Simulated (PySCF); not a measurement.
Molfile (atoms numbered from 1):
```
C4H14AlNSi2
     RDKit          3D

 22 22  0  0  0  0  0  0  0  0999 V2000
   -1.9810   -0.7085    1.1733 Si  0  0  0  0  0  4  0  0  0  0  0  0
   -1.2544   -0.0548   -0.2745 N   0  0  0  0  0  0  0  0  0  0  0  0
   -2.1736    0.6123   -1.5985 Si  0  0  0  0  0  4  0  0  0  0  0  0
    0.2054    0.1209   -0.3702 C   0  0  2  0  0  0  0  0  0  0  0  0
    0.9711   -1.1118    0.1474 C   0  0  0  0  0  0  0  0  0  0  0  0
    2.4917   -0.9152    0.0381 C   0  0  0  0  0  0  0  0  0  0  0  0
    2.6533    1.0074    0.4348 Al  0  0  0  0  0  3  0  0  0  0  0  0
    0.7324    1.4023    0.3032 C   0  0  0  0  0  0  0  0  0  0  0  0
   -3.4480   -0.4533    1.0888 H   0  0  0  0  0  0  0  0  0  0  0  0
   -1.4435   -0.0514    2.4086 H   0  0  0  0  0  0  0  0  0  0  0  0
   -1.7640   -2.1809    1.3360 H   0  0  0  0  0  0  0  0  0  0  0  0
   -2.0582    2.1048   -1.6905 H   0  0  0  0  0  0  0  0  0  0  0  0
   -1.6640    0.0614   -2.8952 H   0  0  0  0  0  0  0  0  0  0  0  0
   -3.6102    0.2514   -1.4268 H   0  0  0  0  0  0  0  0  0  0  0  0
    0.4480    0.1932   -1.4509 H   0  0  0  0  0  0  0  0  0  0  0  0
    0.6122   -2.0081   -0.3868 H   0  0  0  0  0  0  0  0  0  0  0  0
    0.7029   -1.2624    1.2114 H   0  0  0  0  0  0  0  0  0  0  0  0
    2.8273   -1.1020   -1.0008 H   0  0  0  0  0  0  0  0  0  0  0  0
    3.0539   -1.6255    0.6639 H   0  0  0  0  0  0  0  0  0  0  0  0
    3.9119    1.9265    0.7536 H   0  0  0  0  0  0  0  0  0  0  0  0
    0.3204    1.4625    1.3309 H   0  0  0  0  0  0  0  0  0  0  0  0
    0.3962    2.3146   -0.2133 H   0  0  0  0  0  0  0  0  0  0  0  0
  1  2  1  0
  2  3  1  0
  2  4  1  0
  4  5  1  0
  5  6  1  0
  6  7  1  0
  7  8  1  0
  8  4  1  0
  1  9  1  0
  1 10  1  0
  1 11  1  0
  3 12  1  0
  3 13  1  0
  3 14  1  0
  4 15  1  6
  5 16  1  0
  5 17  1  0
  6 18  1  0
  6 19  1  0
  7 20  1  0
  8 21  1  0
  8 22  1  0
M  END
```

Geometry: PBE0-D3(BJ)/def2-SVP; GIAO absolute shieldings from PySCF 2.14, gas phase, non-relativistic, averaged over equivalent atoms.

At PBE0/pcSseg-1 (227 basis functions, 120 s wall time on 1 thread of an Arm Neoverse N1, shared host):
```csv
atoms,σ (ppm)
Si1/Si3,405.2
N2,237.7
C4,121.8
C5,145.6
C8,166.3
C6,170.6
Al7,241.1
H20,25.43
H9/H10/H11/H12/H13/H14,26.61
H15,28.59
H16,28.90
H17,29.93
H22,30.12
H19,30.35
H21,30.95
H18,31.12
```

What do these become at HF/pcSseg-1?

## Answers


```csv
atoms,σ at HF/pcSseg-1,change
Si1/Si3,445.3,+40.1
N2,254.2,+16.5
C4,137.9,+16.1
C5,156.7,+11.1
C8,176.4,+10.1
C6,183.0,+12.4
Al7,306.2,+65.1
H20,26.51,+1.08
H9/H10/H11/H12/H13/H14,27.51,+0.90
H15,29.59,+1.00
H16,29.53,+0.63
H17,30.67,+0.74
H22,30.88,+0.76
H19,31.15,+0.80
H21,31.65,+0.70
H18,31.81,+0.69
```

The largest change is at Al7 (aluminium bonded to 2 C, H, in a 5-membered ring). Cost: 227 basis functions, 50 s wall time on 1 thread of an Arm Neoverse N1, shared host. The order of the carbon signals is the same at both levels.
